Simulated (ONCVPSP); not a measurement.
**dysprosium: ONCV pseudisation with revPBE, scalar-relativistic reference atom.**

Dy (Z = 66), optimised norm-conserving Vanderbilt (ONCV), made with ONCVPSP 4.0.1 (revPBE, scalar-relativistic). Core [Kr] 4d10, reference 4f10 5s2 5p6 6s1.75 6p0.25. Waves: 5s+6s: rc 2.45 bohr, ncon 3, nbas 6, qcut 5.2 1/bohr, 2 projectors; 5p+6p: rc 2.85 bohr, ncon 4, nbas 9, qcut 6.1 1/bohr, 3 projectors, debl 1.2 Ha; d scattering state at 0.22 Ha: rc 3.05 bohr, ncon 3, nbas 6, qcut 2.8 1/bohr, 1 projector; 4f: rc 0.95 bohr, ncon 4, nbas 9, qcut 15.3 1/bohr, 2 projectors, debl 3.7 Ha. Local part: polynomial inside 0.80 bohr (lpopt 5, dvloc0 0 Ha). Core correction: polynomial model core, fcfact 0.45.

All-electron outer shells of the reference configuration (revPBE, scalar-relativistic, ld1.x):

```
shell  level (eV)  outermost node (bohr)  outermost maximum (bohr)
   4d     -153.39                   0.26                      0.53
   5s      -49.30                   0.63                      1.16
   5p      -25.73                   0.67                      1.33
   6s       -3.91                   1.57                      3.48
   4f       -3.46                      –                      0.54
   6p       -1.32                   1.92                      4.76
```

Question: Is a potential produced?

Answer: No. ONCVPSP 4.0.1 stopped with "sratom123: lschfb convergence ERROR n,l,iter= 4 3 4": the all-electron bound-state solver failed for one shell.

Run time: the ONCVPSP run behind this lasted 0.05 s of wall time on one thread (processor not recorded).
